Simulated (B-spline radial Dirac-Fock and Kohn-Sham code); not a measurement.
## Conversion-electron coefficients: Mt, 53.8 keV

Z = 109 (meitnerium), transition energy 53.8 keV. The computed values come from a radial B-spline solver: a Dirac-Hartree-Slater potential of the neutral atom with a Latter tail (no hole, which puts coefficients of high multipoles low close above an edge), finite nucleus with surface currents. The K shell is not open to conversion at this energy. Subshells that would emit electrons below 1 keV are left out.

| subshell | electron energy (keV) | E1 | E2 | E4 | M1 | M4 |
| --- | --- | --- | --- | --- | --- | --- |
| L1 | 17.93 | 0.145 | 22.0 | 2100 | 112 | 160000 |
| L2 | 18.84 | 0.276 | 468 | 169000 | 18.9 | 7340 |
| L3 | 28.22 | 0.257 | 296 | 122000 | 0.277 | 4.54e+06 |
| M1 | 44.23 | 0.0404 | 8.25 | 3540 | 27.8 | 197000 |
| M2 | 44.69 | 0.0556 | 137 | 145000 | 5.33 | 14200 |
| M3 | 46.95 | 0.0573 | 91.5 | 60400 | 0.0784 | 2.37e+06 |
| M4 | 47.67 | 0.0131 | 1.71 | 92000 | 0.00992 | 36600 |
| M5 | 48.07 | 0.0141 | 0.581 | 90700 | 0.00451 | 452000 |
| total |  | 0.929 | 1120 | 874000 | 177 | 9.21e+06 |

Q: For a pure E4 transition, what fraction of decays emits a photon?

A: 1/(1 + α) = 1.14e-06 with the total α = 874000; the total includes the outer subshells that are not listed.
